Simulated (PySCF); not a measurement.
**How does the mean 13C shielding change from PBE0/6-31G* to PBE0/STO-3G?**

Settings: PySCF, density fitting, no solvent, no relativity; the PBE0-D3(BJ)/def2-SVP geometry of a molecule is the same in every run. Shieldings use GIAOs. All basis functions are spherical. Basis functions per molecule: 102–132 in 6-31G*, 43–50 in STO-3G.

Mean 13C shielding (ppm):

| molecule | PBE0/6-31G* | PBE0/STO-3G |
| --- | --- | --- |
| CCc1ccccc1 | 94.3 | 144.1 |
| O=C1CCOCC1 | 113.0 | 172.7 |
| C=CCOC(C)=O | 96.7 | 152.8 |
| COC(=O)C1CC1 | 144.5 | 191.1 |
| C=CC(=O)OCC | 98.3 | 153.7 |
| [SiH3][SiH]([SiH3])CCl | 166.3 | ? |
| OCC(Cl)(Cl)Cl | 99.5 | 150.2 |

Problem. What should PBE0/STO-3G give for `[SiH3][SiH]([SiH3])CCl`?

Solution. The basis change moves the other 6 molecules by +53.1 ppm on average (standard deviation 4.8), which puts `[SiH3][SiH]([SiH3])CCl` at 166.3 + 53.1 = 219.4 ppm. A straight line through the pairs, y = 0.894x + 64.47, gives 213.1 ppm. The run gave 200.1 ppm: the mean change misses by 19.3, the line by 13.0 ppm.

Problem. Which of the two rules would one have trusted beforehand?

Solution. Leaving out each listed molecule in turn and predicting it from the rest, the mean change misses by 4.82 ppm on average and the line by 8.26; so the mean change, and for `[SiH3][SiH]([SiH3])CCl` it wasn't the closer one.

Problem. Is the change the same for all, and does it alter the order of the molecules?

Solution. Among the 6 molecules with both values given it runs from +46.6 ppm for `COC(=O)C1CC1` to +59.7 ppm for `O=C1CCOCC1`; `[SiH3][SiH]([SiH3])CCl` moves by +33.8 ppm, outside this range. The change is of one sign for all of them. Of the 15 pairs among the 6, 2 change order, the widest-spaced at PBE0/6-31G* being `OCC(Cl)(Cl)Cl` and `C=CCOC(C)=O`, 2.8 ppm apart there.

The figures describe these molecules alone; neither level is taken as the truth.

Wall-clock times with 9 to 18 atoms in the input: PBE0/STO-3G NMR shielding (7 runs), 2.5 to 12 s each; PBE0/6-31G* NMR shielding (7 runs), 7.2 to 32 s each. They ran on one thread (processor not recorded). This isn't a like-for-like benchmark.
